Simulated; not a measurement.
Reactions of ClF2GeH3Si, SMILES `F[SiH2][GeH]([F])[Cl]`.

Computed with an electronic-structure code on PBE0-D4/def2-TZVP structures; ΔE is electronic, products minus reactants. CCSD(T)/CBS is the MP2 limit (def2-TZVPP, def2-QZVPP) plus CCSD(T) − MP2 in def2-TZVPP, frozen cores. This one scheme is used for every species, atoms too. No spin–orbit coupling; open shells (•) take unrestricted orbitals. Spin–orbit coupling would lower the free atoms: a little for Cl, F, Si; clearly for Ge. For Ge outer-core shells are correlated without core-valence functions, so the limit isn't a true one: a few kJ/mol of doubt a bond, and 10 to 20 or more in all where bonds break to atoms. Scalar relativity is left out up to krypton. Each species was taken in one conformer, which may not be the lowest.

Task: Order these by ΔE at CCSD(T)/CBS, lowest first. (An estimate is asked.)
A. `F[SiH2][GeH]([F])[Cl]` → `[F][Ge][Cl]` + `F[SiH3]`
B. `F[SiH2][GeH]([F])[Cl]` + orthosilicic acid → `O[Si](O)(O)O[SiH2]F` + `[F][GeH2][Cl]`
C. `F[SiH2][GeH]([F])[Cl]` + CH₄ → `[CH3][GeH]([F])[SiH2]F` + HCl
D. `F[SiH2][GeH]([F])[Cl]` + H–F → `[F][GeH]([F])[Cl]` + `F[SiH3]`
E. `F[SiH2][GeH]([F])[Cl]` + `N=C=O` → `O=C=[N][GeH]([F])[Cl]` + `F[SiH3]`
F. `F[SiH2][GeH]([F])[Cl]` → Cl• + 2 F• + Ge• + 3 H• + Si•
G. `F[SiH2][GeH]([F])[Cl]` + `OB[SiH3]` → `OB[SiH2][SiH2]F` + `[F][GeH2][Cl]`
H. `F[SiH2][GeH]([F])[Cl]` + `O=CO` → `O=CO[SiH2]F` + `[F][GeH2][Cl]`

Result: B (-127.4 kJ/mol), H (-93.7 kJ/mol), D (-59.6 kJ/mol), E (-49.3 kJ/mol), G (-2.2 kJ/mol), A (+39.0 kJ/mol), C (+84.3 kJ/mol), F (+2589.0 kJ/mol).

Largest T1 diagnostic: 0.018, for `N=C=O`.

Wall times of runs on species here (2 to 12 atoms): PBE0-D4/def2-TZVPP single point (17 runs), 0.15 to 20 s each on 2 to 4 threads, plus one NVIDIA H100 GPU for one of the runs; PBE0-D4/def2-TZVP vibrational analysis (13 runs), 1.2 s to 4.1 min each on 2 to 4 threads. They ran on various AMD EPYC and Arm Neoverse processors (where recorded). Some hosts and some GPUs were shared, and the program was a development build.
